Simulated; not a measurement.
Values are calculated unless marked as measured or tabulated.
All-electron atom: Li2+ in 1s0.5 2s0.5 (fractional occupations, a model configuration).

Code: a radial shooting solver on a logarithmic mesh with Libxc functionals. Model: non-relativistic Kohn-Sham, LDA (Slater exchange, Perdew-Wang correlation), spin-polarised, spherical densities, point nucleus; open shells are filled with parallel spins first.

Energy parts (Ry):
total: -5.63863
kinetic: 5.60891
electron-nucleus: -11.22957
Hartree: 0.88112
exchange-correlation: -0.89908

Orbitals (lengths in bohr, moments of r in powers of bohr; <r^-3> diverges for s and p1/2; r(90%) holds 90 % of the orbital's charge):
| orbital | occ. | eigenvalue (Ry) | r(90%) | <1/r> | <r^-3> |
|---|---|---|---|---|---|
| 1s up | 0.5 | -8.34667 | 0.876 | 3.046 | - |
| 2s up | 0.5 | -1.74793 | 3.20 | 0.6975 | - |
| 2p up | 0 | -1.65601 | 2.92 | 0.6895 | 0.9131 |
| 3s up | 0 | -0.64104 | 7.12 | 0.3012 | - |

The highest occupied level is 2s up at -23.782 eV. The electron density at the nucleus is 4.93 e/bohr^3. Spin moment in Bohr magnetons: 1.

Run on one thread of a shared host, so times are rough (AMD EPYC 7R43 64-Core Processor): 0.04 s of CPU time, 0.04 s wall, 11 iterations on 2476 mesh points.
